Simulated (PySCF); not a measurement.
PySCF job for disilanyl(ethenyl)silane (C₂H₁₀Si₃), SMILES C=C[SiH2][SiH2][SiH3], PBE/def2-TZVP. Geometry: B3LYP-D3(BJ)/def2-SVP. One conformer was computed; it need not be the lowest.

```python
import numpy as np
from pyscf import gto, scf, dft, lo
from pyscf.data import radii
from pyscf.prop.polarizability import rks as pol

mol = gto.M(
    atom='''
    C    -2.63496780   -0.36407076   -0.94093903
    C    -1.99373767    0.57445970   -0.23015761
    Si   -0.93836521    0.20576659    1.27618489
    Si    1.32082399    0.49306989    0.67745833
    Si    1.68830024   -0.71383042   -1.30762233
    H    -2.61468748   -1.42165460   -0.65406100
    H    -3.21032351   -0.12058054   -1.84132370
    H    -2.05275078    1.61527883   -0.57687377
    H    -1.30314926    1.09660443    2.41909155
    H    -1.15138265   -1.21749180    1.67713872
    H     1.61381634    1.94009363    0.43614248
    H     2.23252935    0.00618376    1.75819360
    H     1.21370404   -2.11939530   -1.13382446
    H     0.91930208   -0.08925587   -2.42347873
    H     3.13454870   -0.74220074   -1.67871712
    ''',
    basis='def2-TZVP',
    charge=0,
    spin=0,
    max_memory=1600,
    verbose=4,
)
mf = dft.RKS(mol, xc='pbe').density_fit(auxbasis='def2-universal-jkfit')
mf.grids.level = 3
mf.conv_tol = 1e-10
mf.max_cycle = 100
mf.kernel()
mf.analyze()

# [left out here: the lines that compute and print the populations, bond orders and multipoles]
```

Log of the run:

```
[...]
MO #205 energy= 3.19179697216665   occ= 0
MO #206 energy= 3.24916610645013   occ= 0
MO #207 energy= 3.28921967149251   occ= 0
MO #208 energy= 3.33735820496604   occ= 0
MO #209 energy= 3.3630299894194    occ= 0
MO #210 energy= 3.53449813538124   occ= 0
MO #211 energy= 3.57917697747558   occ= 0
MO #212 energy= 3.63841007521862   occ= 0
MO #213 energy= 3.9430484541506    occ= 0
MO #214 energy= 4.06714986802328   occ= 0
MO #215 energy= 4.23345323743598   occ= 0
MO #216 energy= 4.24232382164414   occ= 0
MO #217 energy= 4.44508143547039   occ= 0
MO #218 energy= 4.53631666531328   occ= 0
MO #219 energy= 4.64817767762032   occ= 0
MO #220 energy= 6.02435009260664   occ= 0
MO #221 energy= 6.05234779348109   occ= 0
MO #222 energy= 6.06267847806112   occ= 0
MO #223 energy= 6.09743933785569   occ= 0
MO #224 energy= 6.11091759157716   occ= 0
MO #225 energy= 6.12787340539778   occ= 0
MO #226 energy= 6.23462906202613   occ= 0
MO #227 energy= 6.27516972451315   occ= 0
MO #228 energy= 6.39825450078441   occ= 0
MO #229 energy= 10.3423319636206   occ= 0
MO #230 energy= 10.4767767654321   occ= 0
MO #231 energy= 10.9317109409464   occ= 0
MO #232 energy= 21.7629042550487   occ= 0
MO #233 energy= 22.2595764195299   occ= 0
 ** Mulliken pop on meta-lowdin orthogonal AOs  **
 ** Mulliken pop  **
pop of  0 C 1s            1.99985
pop of  0 C 2s            1.03350
pop of  0 C 3s            0.00347
pop of  0 C 4s            0.00054
pop of  0 C 5s            0.00006
pop of  0 C 2px           1.01101
pop of  0 C 2py           1.09569
pop of  0 C 2pz           1.05982
pop of  0 C 3px           0.00326
pop of  0 C 3py           0.00450
pop of  0 C 3pz           0.00315
pop of  0 C 4px           0.00094
pop of  0 C 4py           0.00050
pop of  0 C 4pz           0.00072
pop of  0 C 3dxy          0.00077
pop of  0 C 3dyz          0.00128
pop of  0 C 3dz^2         0.00043
pop of  0 C 3dxz          0.00146
pop of  0 C 3dx2-y2       0.00098
pop of  0 C 4dxy          0.00006
pop of  0 C 4dyz          0.00004
pop of  0 C 4dz^2         0.00019
pop of  0 C 4dxz          0.00014
pop of  0 C 4dx2-y2       0.00024
pop of  0 C 4f-3          0.00036
pop of  0 C 4f-2          0.00041
pop of  0 C 4f-1          0.00018
pop of  0 C 4f+0          0.00022
pop of  0 C 4f+1          0.00048
pop of  0 C 4f+2          0.00033
pop of  0 C 4f+3          0.00019
pop of  1 C 1s            1.99985
pop of  1 C 2s            1.06214
pop of  1 C 3s            0.00272
pop of  1 C 4s            0.00120
pop of  1 C 5s            0.00013
pop of  1 C 2px           1.03771
pop of  1 C 2py           1.10104
pop of  1 C 2pz           1.10284
pop of  1 C 3px           0.00312
pop of  1 C 3py           0.00301
pop of  1 C 3pz           0.00258
pop of  1 C 4px           0.00062
pop of  1 C 4py           0.00065
pop of  1 C 4pz           0.00071
pop of  1 C 3dxy          0.00072
pop of  1 C 3dyz          0.00080
pop of  1 C 3dz^2         0.00028
pop of  1 C 3dxz          0.00174
pop of  1 C 3dx2-y2       0.00089
pop of  1 C 4dxy          0.00018
pop of  1 C 4dyz          0.00025
pop of  1 C 4dz^2         0.00030
pop of  1 C 4dxz          0.00028
pop of  1 C 4dx2-y2       0.00028
pop of  1 C 4f-3          0.00031
pop of  1 C 4f-2          0.00052
pop of  1 C 4f-1          0.00013
pop of  1 C 4f+0          0.00029
pop of  1 C 4f+1          0.00053
pop of  1 C 4f+2          0.00049
pop of  1 C 4f+3          0.00020
pop of  2 Si 1s           1.99998
pop of  2 Si 2s           1.99956
pop of  2 Si 3s           1.10222
pop of  2 Si 4s           0.00267
pop of  2 Si 5s           0.00026
pop of  2 Si 2px          1.99978
pop of  2 Si 2py          1.99978
pop of  2 Si 2pz          1.99978
pop of  2 Si 3px          0.84585
pop of  2 Si 3py          0.85817
pop of  2 Si 3pz          0.78844
pop of  2 Si 4px          0.00631
pop of  2 Si 4py          0.00649
pop of  2 Si 4pz          0.00664
pop of  2 Si 5px          0.00033
pop of  2 Si 5py          0.00048
pop of  2 Si 5pz          0.00087
pop of  2 Si 6px          0.00006
pop of  2 Si 6py          0.00008
pop of  2 Si 6pz          0.00011
pop of  2 Si 3dxy         0.00092
pop of  2 Si 3dyz         0.00480
pop of  2 Si 3dz^2        0.00665
pop of  2 Si 3dxz         0.00377
pop of  2 Si 3dx2-y2      0.00806
pop of  2 Si 4dxy         0.00090
pop of  2 Si 4dyz         0.00208
pop of  2 Si 4dz^2        0.00091
pop of  2 Si 4dxz         0.00144
pop of  2 Si 4dx2-y2      0.00154
pop of  2 Si 4f-3         0.00038
pop of  2 Si 4f-2         0.00015
pop of  2 Si 4f-1         0.00046
pop of  2 Si 4f+0         0.00003
pop of  2 Si 4f+1         0.00050
pop of  2 Si 4f+2         0.00069
pop of  2 Si 4f+3         0.00035
pop of  3 Si 1s           1.99998
pop of  3 Si 2s           1.99956
pop of  3 Si 3s           1.15582
pop of  3 Si 4s           0.00205
pop of  3 Si 5s           0.00024
pop of  3 Si 2px          1.99978
pop of  3 Si 2py          1.99978
pop of  3 Si 2pz          1.99978
pop of  3 Si 3px          0.92302
pop of  3 Si 3py          0.89163
pop of  3 Si 3pz          0.90867
pop of  3 Si 4px          0.00543
pop of  3 Si 4py          0.00597
pop of  3 Si 4pz          0.00579
pop of  3 Si 5px          0.00021
pop of  3 Si 5py          0.00032
pop of  3 Si 5pz          0.00026
pop of  3 Si 6px          0.00005
pop of  3 Si 6py          0.00007
pop of  3 Si 6pz          0.00005
pop of  3 Si 3dxy         0.00163
pop of  3 Si 3dyz         0.00562
pop of  3 Si 3dz^2        0.00365
pop of  3 Si 3dxz         0.00315
pop of  3 Si 3dx2-y2      0.00653
pop of  3 Si 4dxy         0.00087
pop of  3 Si 4dyz         0.00043
pop of  3 Si 4dz^2        0.00095
pop of  3 Si 4dxz         0.00185
pop of  3 Si 4dx2-y2      0.00139
pop of  3 Si 4f-3         0.00037
pop of  3 Si 4f-2         0.00014
pop of  3 Si 4f-1         0.00070
pop of  3 Si 4f+0         0.00018
pop of  3 Si 4f+1         0.00045
pop of  3 Si 4f+2         0.00072
pop of  3 Si 4f+3         0.00041
pop of  4 Si 1s           1.99998
pop of  4 Si 2s           1.99955
pop of  4 Si 3s           1.13623
pop of  4 Si 4s           0.00287
pop of  4 Si 5s           0.00023
pop of  4 Si 2px          1.99978
pop of  4 Si 2py          1.99978
pop of  4 Si 2pz          1.99978
pop of  4 Si 3px          0.86955
pop of  4 Si 3py          0.87397
pop of  4 Si 3pz          0.88881
pop of  4 Si 4px          0.00712
pop of  4 Si 4py          0.00729
pop of  4 Si 4pz          0.00679
pop of  4 Si 5px          0.00056
pop of  4 Si 5py          0.00031
pop of  4 Si 5pz          0.00020
pop of  4 Si 6px          0.00008
pop of  4 Si 6py          0.00007
pop of  4 Si 6pz          0.00005
pop of  4 Si 3dxy         0.00300
pop of  4 Si 3dyz         0.00513
pop of  4 Si 3dz^2        0.00380
pop of  4 Si 3dxz         0.00317
pop of  4 Si 3dx2-y2      0.00569
pop of  4 Si 4dxy         0.00057
pop of  4 Si 4dyz         0.00071
pop of  4 Si 4dz^2        0.00136
pop of  4 Si 4dxz         0.00147
pop of  4 Si 4dx2-y2      0.00196
pop of  4 Si 4f-3         0.00008
pop of  4 Si 4f-2         0.00015
pop of  4 Si 4f-1         0.00089
pop of  4 Si 4f+0         0.00013
pop of  4 Si 4f+1         0.00035
pop of  4 Si 4f+2         0.00032
pop of  4 Si 4f+3         0.00055
pop of  5 H 1s            0.87204
pop of  5 H 2s            0.00457
pop of  5 H 3s            0.00266
pop of  5 H 2px           0.00016
pop of  5 H 2py           0.00068
pop of  5 H 2pz           0.00013
pop of  6 H 1s            0.86726
pop of  6 H 2s            0.00491
pop of  6 H 3s            0.00269
pop of  6 H 2px           0.00033
pop of  6 H 2py           0.00009
pop of  6 H 2pz           0.00052
pop of  7 H 1s            0.86584
pop of  7 H 2s            0.00456
pop of  7 H 3s            0.00260
pop of  7 H 2px           0.00014
pop of  7 H 2py           0.00055
pop of  7 H 2pz           0.00017
pop of  8 H 1s            1.06157
pop of  8 H 2s            0.00323
pop of  8 H 3s            0.00058
pop of  8 H 2px           0.00023
pop of  8 H 2py           0.00113
pop of  8 H 2pz           0.00167
pop of  9 H 1s            1.06484
pop of  9 H 2s            0.00287
pop of  9 H 3s            0.00048
pop of  9 H 2px           0.00009
pop of  9 H 2py           0.00259
pop of  9 H 2pz           0.00023
pop of  10 H 1s           1.04561
pop of  10 H 2s           0.00301
pop of  10 H 3s           0.00041
pop of  10 H 2px          0.00012
pop of  10 H 2py          0.00244
pop of  10 H 2pz          0.00009
pop of  11 H 1s           1.04319
pop of  11 H 2s           0.00307
pop of  11 H 3s           0.00042
pop of  11 H 2px          0.00099
pop of  11 H 2py          0.00029
pop of  11 H 2pz          0.00138
pop of  12 H 1s           1.05467
pop of  12 H 2s           0.00305
pop of  12 H 3s           0.00047
pop of  12 H 2px          0.00031
pop of  12 H 2py          0.00261
pop of  12 H 2pz          0.00005
pop of  13 H 1s           1.05105
pop of  13 H 2s           0.00314
pop of  13 H 3s           0.00045
pop of  13 H 2px          0.00082
pop of  13 H 2py          0.00052
pop of  13 H 2pz          0.00165
pop of  14 H 1s           1.05165
pop of  14 H 2s           0.00316
pop of  14 H 3s           0.00042
pop of  14 H 2px          0.00273
pop of  14 H 2py          0.00001
pop of  14 H 2pz          0.00021
 [note: PySCF takes these on meta-Lowdin orbitals]
 ** Mulliken atomic charges  **
charge of    0C =     -0.22477
charge of    1C =     -0.32651
charge of    2Si =      0.34854
charge of    3Si =      0.07249
charge of    4Si =      0.17765
charge of    5H =      0.11975
charge of    6H =      0.12421
charge of    7H =      0.12614
charge of    8H =     -0.06840
charge of    9H =     -0.07111
charge of   10H =     -0.05169
charge of   11H =     -0.04934
charge of   12H =     -0.06115
charge of   13H =     -0.05764
charge of   14H =     -0.05818
Dipole moment(X, Y, Z, Debye): -0.55930,  0.14220, -0.38941
Mulliken charges [-0.2402 -0.1737  0.1147  0.0071  0.0291  0.1225  0.1202  0.1124 -0.016
 -0.0182 -0.0101 -0.01   -0.0142 -0.0108 -0.0128] spin [0. 0. 0. 0. 0. 0. 0. 0. 0. 0. 0. 0. 0. 0. 0.]
lowdin charges [-0.211  -0.3219  0.1677  0.0281  0.088   0.1245  0.1225  0.1423 -0.0182
 -0.0136 -0.015  -0.0149 -0.0258 -0.0247 -0.028 ] spin [0. 0. 0. 0. 0. 0. 0. 0. 0. 0. 0. 0. 0. 0. 0.]
meta_lowdin charges [-0.2248 -0.3265  0.3485  0.0725  0.1776  0.1197  0.1242  0.1261 -0.0684
 -0.0711 -0.0517 -0.0493 -0.0611 -0.0576 -0.0582] spin [0. 0. 0. 0. 0. 0. 0. 0. 0. 0. 0. 0. 0. 0. 0.]
IAO charges [-0.2823 -0.4073  0.4515  0.1158  0.2614  0.1482  0.153   0.1558 -0.093
 -0.0966 -0.0761 -0.0735 -0.0882 -0.0846 -0.084 ] spin [0. 0. 0. 0. 0. 0. 0. 0. 0. 0. 0. 0. 0. 0. 0.]
bond order C1-C2: Mayer 1.927, Wiberg (Lowdin) 2.208
bond order C1-Si3: Mayer 0.084, Wiberg (Lowdin) 0.273
bond order C2-Si3: Mayer 1.000, Wiberg (Lowdin) 1.159
bond order Si3-Si4: Mayer 0.948, Wiberg (Lowdin) 1.104
bond order Si3-Si5: Mayer 0.032, Wiberg (Lowdin) 0.116
bond order Si4-Si5: Mayer 0.969, Wiberg (Lowdin) 1.180
bond order C1-H6: Mayer 0.946, Wiberg (Lowdin) 0.889
bond order C2-H6: Mayer 0.002, Wiberg (Lowdin) 0.113
bond order C1-H7: Mayer 0.939, Wiberg (Lowdin) 0.891
bond order C2-H7: Mayer 0.012, Wiberg (Lowdin) 0.117
bond order C1-H8: Mayer 0.006, Wiberg (Lowdin) 0.117
bond order C2-H8: Mayer 0.920, Wiberg (Lowdin) 0.836
bond order Si3-H9: Mayer 0.925, Wiberg (Lowdin) 0.911
bond order Si3-H10: Mayer 0.929, Wiberg (Lowdin) 0.908
bond order Si4-H11: Mayer 0.920, Wiberg (Lowdin) 0.920
bond order Si4-H12: Mayer 0.922, Wiberg (Lowdin) 0.921
bond order Si5-H13: Mayer 0.935, Wiberg (Lowdin) 0.958
bond order Si5-H14: Mayer 0.936, Wiberg (Lowdin) 0.958
bond order Si5-H15: Mayer 0.938, Wiberg (Lowdin) 0.958
dipole / D [-0.5593  0.1422 -0.3894] traceless quadrupole (Buckingham) / D A [[-0.4564  0.1862  3.551 ]
 [ 0.1862  1.507  -1.0233]
 [ 3.551  -1.0233 -1.0506]]
ESP charges [-0.4089 -0.1091  0.1023  0.0695  0.0489  0.1862  0.1737  0.1358 -0.0407
 -0.0245 -0.0321 -0.0313 -0.0209 -0.0223 -0.0265]
Isotropic polarizability 117.14361054
Polarizability anisotropy 25.2839540374
 [note: in bohr^3. PySCF takes this anisotropy from the diagonal elements only, so it depends on the molecule's orientation; the off-diagonal elements (xy 2.54, xz 1.01, yz 12.39) make the rotationally invariant anisotropy larger]
```

The run converged.

Cost: about 2.5 core-minutes (a rough figure).
